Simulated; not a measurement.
Molecule: sum formula GeH4Te4 (charge 0, singlet). 
Coordinates optimised at B3LYP-D3(BJ)/def2-TZVP:
```xyz
9

Te     0.2770     2.0565    -1.6251
Ge    -0.0251     0.0315    -0.0413
Te    -1.7917     0.4375     1.8049
Te    -0.6988    -2.1775    -1.2153
Te     2.2576    -0.3728     1.1082
H     -1.2615     1.8766    -2.2341
H     -1.2523     1.9891     2.0724
H     -2.0144    -1.4571    -1.9383
H      3.0408    -0.4881    -0.3572
```

Quantity: vertical electron affinity (to the doublet state of charge -1; a negative value means that the extra electron is unbound and the number depends on the basis; each state is the SCF solution reached for its spin), in eV. Valence correlation only, unless marked. UHF or UKS for open shells. No spin-orbit coupling. Frozen are the shells of the preceding noble gas and the d and f shells that filled before the atom's block. Past Kr the def2 sets carry scalar-relativistic core potentials. Anions need diffuse functions: def2-D sets add few. CBS marks a two-point X^-3 extrapolation of the correlation energy; Hartree-Fock from the larger set. [CCSD(T)-MP2]/basis is that difference in the basis named.

```json
[
 {"level": "SVWN5/def2-TZVPD", "program": "unnamed code", "vertical electron affinity (eV)": "1.68"},
 {"level": "PBE/def2-TZVPD", "program": "unnamed code", "vertical electron affinity (eV)": "1.47"},
 {"level": "B3LYP/def2-TZVPD", "program": "unnamed code", "vertical electron affinity (eV)": "[?]"},
 {"level": "BHLYP/def2-TZVPD", "program": "unnamed code", "vertical electron affinity (eV)": "1.21"},
 {"level": "wB97M-V/def2-TZVPD", "program": "unnamed code", "vertical electron affinity (eV)": "1.28"},
 {"level": "wB97X-V/def2-TZVPD", "program": "unnamed code", "vertical electron affinity (eV)": "[?]"},
 {"level": "wB97X/def2-TZVPD", "program": "unnamed code", "vertical electron affinity (eV)": "[?]"},
 {"level": "CCSD/def2-SVPD", "program": "unnamed code", "vertical electron affinity (eV)": "[?]"},
 {"level": "CCSD/def2-TZVPPD", "program": "unnamed code", "vertical electron affinity (eV)": "1.00"},
 {"level": "RI-MP2/CBS(def2-TZVPPD,def2-QZVPPD)+[CCSD(T)-MP2]/def2-TZVPPD", "program": "unnamed code", "vertical electron affinity (eV)": "1.20"}
]
```

Task: Some entries are withheld; supply them.

Result: 
- B3LYP/def2-TZVPD, vertical electron affinity (eV): 1.46
- wB97X-V/def2-TZVPD, vertical electron affinity (eV): 1.16
- wB97X/def2-TZVPD, vertical electron affinity (eV): 1.17
- CCSD/def2-SVPD, vertical electron affinity (eV): 0.95
